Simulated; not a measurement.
An input meant for [NbF6]- (NbF₆⁻) (charge -1, singlet; scaled by 1.25).

```yaml
crystal:
  periodic: [false, false, false]
  atoms:
    - {symbol: Nb, position_ang: [-0.000042, 0.000038, -0.000016]}
    - {symbol: D, position_ang: [-0.021131, -0.011294, 2.380943]}
    - {symbol: F, position_ang: [0.021240, 0.011230, -2.380973]}
    - {symbol: F, position_ang: [2.380934, 0.006290, 0.021292]}
    - {symbol: F, position_ang: [-2.381028, -0.006321, -0.021021]}
    - {symbol: F, position_ang: [-0.006413, 2.381080, 0.011022]}
    - {symbol: F, position_ang: [0.006440, -2.381009, -0.011248]}
basis:
  gaussian: {orbitals: def2-SVP}
total_charge: -1
hamiltonian: {xc: {name: B97}}
accuracy: high
scf: {lower_state_search: off}
```

```sh
$ dft run in.yaml --threads 4 --pin off --events-out ev --progress --plain --max-ram 4787MiB
```

Shortened log:

```
Error: YAML parse error: error: line 5 column 16: `D` is not an element symbol (H … Og, case-exact)
 --> <input>:5:16
3 |   atoms:
4 |     - {symbol: Nb, position_ang: [-0.000042, 0.000038, -0.000016]}
5 |     - {symbol: D, position_ang: [-0.021131, -0.011294, 2.380943]}
6 |     - {symbol: F, position_ang: [0.021240, 0.011230, -2.380973]}
7 |     - {symbol: F, position_ang: [2.380934, 0.006290, 0.021292]}
```

(1) What is wrong with this run?

Results:

(1) An element symbol is wrong. The input was rejected before any iteration.

The run behind this (7 atoms in its input) lasted 0.05 s of wall time on 4 threads of Arm Neoverse V1. The host was shared, so the time is rough. The program was a development build.
